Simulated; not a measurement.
`C=C(Cl)C(C)=O` + HI → `CC(=O)I` + `C=CCl`  (substitution at a C–C bond)

Gas-phase electronic energies from the program, PBE0-D4/def2-TZVP geometries. CCSD(T)/CBS adds triple-zeta CCSD(T) − MP2 to the extrapolated MP2 energy (def2 sets, frozen cores). This one scheme is used for every species. def2 core potentials past Kr. For I outer-core shells are correlated without core-valence functions, which leaves a few kJ/mol of doubt a bond. Each species was taken in one conformer, which may not be the lowest.

```json
{"level": "HF/def2-TZVPP", "ΔE (kJ/mol)": "5.2"}
{"level": "MP2/def2-TZVPP", "ΔE (kJ/mol)": "-7.2"}
```

What does CCSD(T)/CBS give? (An estimate is asked.)

Computed: -5.8 kJ/mol. The listed levels differ from it by 11.0, -1.4 kJ/mol.

Largest T1 diagnostic among the species: 0.014.

The D4 term adds +4.4 kJ/mol with B3LYP and +2.7 kJ/mol with PBE0; it sums over pairs of atoms, weighted by their polarisabilities, and B3LYP, whose exchange is more repulsive, gets the larger term. From PBE to PBE0 (25 % exact exchange), in def2-TZVPP and without D4, ΔE moves by +12.5 kJ/mol.

B3LYP here is the variant with VWN-RPA as its local correlation; programs differ in this.

CCSD(T)/CBS has its own doubt, a few kJ/mol and more with outer-core shells, so smaller differences from it don't rank the levels.

Wall times of runs on species here (2 to 11 atoms): PBE0-D4/def2-TZVPP single point (4 runs), 0.35 to 3.1 s each; CCSD(T)/def2-TZVPP single point (4 runs), 0.8 s to 3.9 min each. They ran on 2 to 4 threads of various Arm Neoverse and Intel Xeon processors (where recorded). Some hosts were shared with other jobs. The program was a development build.
